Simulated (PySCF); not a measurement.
**Vertical excitation energies**

Compound: C₂H₁₀GeO₃Si.
SMILES: `CO[SiH2]OC[O][GeH3]`

Theory: PySCF 2.14.0, density-fitted response routines, TDDFT wB97X-D/def2-SVPD, vertical, gas phase, core orbitals frozen in the response. Isolated species at its PBE0-D3(BJ)/def2-SVP geometry (one conformer only). The wB97X-D/def2-SVPD calculation is non-relativistic and has no spin–orbit coupling, an omission that weighs most on germanium. Torsions of this conformer, `[CH3:1][O:2][SiH2:3][O:4][CH2:5][O:6][GeH3:7]`: C1–O2–Si3–O4 64°, O2–Si3–O4–C5 69°, Si3–O4–C5–O6 82°, O4–C5–O6–Ge7 50°.

Problem. Predict the UV-vis stick spectrum at this level.

Solution. 

```json
{"state": "S1", "E (eV)": "7.19", "λ (nm)": "172.4", "ν̃ (cm⁻¹)": "58000", "f": "0.011", "main configurations (H = HOMO, L = LUMO)": "H→L+1 (59%), H→L (18%), H-2→L+1 (9%)"}
{"state": "S2", "E (eV)": "7.79", "λ (nm)": "159.2", "ν̃ (cm⁻¹)": "62830", "f": "0.035", "main configurations (H = HOMO, L = LUMO)": "H→L (30%), H→L+1 (27%), H-2→L (11%)"}
{"state": "S3", "E (eV)": "7.89", "λ (nm)": "157.1", "ν̃ (cm⁻¹)": "63640", "f": "0.037", "main configurations (H = HOMO, L = LUMO)": "H→L (31%), H-2→L+1 (25%), H-1→L+1 (15%)"}
{"state": "S4", "E (eV)": "7.96", "λ (nm)": "155.8", "ν̃ (cm⁻¹)": "64190", "f": "0.0020", "main configurations (H = HOMO, L = LUMO)": "H-1→L+2 (53%), H-2→L+2 (17%), H→L+2 (11%)"}
{"state": "S5", "E (eV)": "8.07", "λ (nm)": "153.6", "ν̃ (cm⁻¹)": "65120", "f": "0.018", "main configurations (H = HOMO, L = LUMO)": "H→L+2 (38%), H-1→L+2 (17%), H-3→L+2 (8%)"}
{"state": "S6", "E (eV)": "8.25", "λ (nm)": "150.4", "ν̃ (cm⁻¹)": "66510", "f": "0.032", "main configurations (H = HOMO, L = LUMO)": "H-2→L (23%), H-1→L (15%), H→L+3 (10%)"}
{"state": "S7", "E (eV)": "8.43", "λ (nm)": "147.1", "ν̃ (cm⁻¹)": "67980", "f": "0.036", "main configurations (H = HOMO, L = LUMO)": "H-1→L+3 (31%), H→L+3 (11%), H-1→L+1 (8%)"}
{"state": "S8", "E (eV)": "8.50", "λ (nm)": "145.9", "ν̃ (cm⁻¹)": "68550", "f": "0.030", "main configurations (H = HOMO, L = LUMO)": "H-3→L+2 (15%), H→L+3 (13%), H→L+5 (11%)"}
{"state": "S9", "E (eV)": "8.52", "λ (nm)": "145.6", "ν̃ (cm⁻¹)": "68700", "f": "0.0057", "main configurations (H = HOMO, L = LUMO)": "H-2→L+2 (25%), H→L+4 (11%), H→L+2 (10%)"}
{"state": "S10", "E (eV)": "8.53", "λ (nm)": "145.3", "ν̃ (cm⁻¹)": "68830", "f": "0.053", "main configurations (H = HOMO, L = LUMO)": "H-3→L+2 (33%), H-3→L+1 (15%)"}
```

Triplets (Tamm–Dancoff): T1 6.87 eV, H→L+1 (47%), H→L (26%); T2 7.50 eV, H-2→L+1 (18%), H-1→L+1 (15%), H-2→L (13%); T3 7.59 eV, H→L (43%), H→L+1 (23%), H-2→L+1 (8%); T4 7.73 eV, H-1→L+2 (57%), H-2→L+2 (9%).

The lowest singlet lies at 7.19 eV (172 nm, vacuum ultraviolet) and is weak; its leading configuration is HOMO→LUMO+1 (59%). The strongest level in the table is S10 at 8.53 eV (145 nm, f = 0.053). It is the last of those listed, so stronger ones may follow. Löwdin shares by element: HOMO oxygen 53% or more, carbon 13% or more, hydrogen 8% or more (atoms not listed hold the other 26%); LUMO germanium 50%, hydrogen 35% or more. Weighted by f, the mean energy of these states is 8.19 eV. The oscillator strengths of these states sum to 0.260; summed over the whole spectrum of an exact calculation they would give the number of electrons, 92 (Thomas–Reiche–Kuhn). The listed states span 1.34 eV, and the widest gap between neighbours is 0.60 eV (S1 to S2). The vertical ionisation energy (ΔSCF) is 10.12 eV, 1.59 eV above S10. Singlets were solved by full linear response, triplets in the Tamm–Dancoff approximation.

Without π bonds the low states are Rydberg-like; a valence basis with one diffuse set may place them up to an eV too high.

Cost: the TDDFT wB97X-D/def2-SVPD run behind this (17 atoms in its input) took 7.8 min of wall time on one thread of Arm Neoverse V1, with a peak memory of 1.4 GiB. The host was shared with other jobs, which can slow a run.
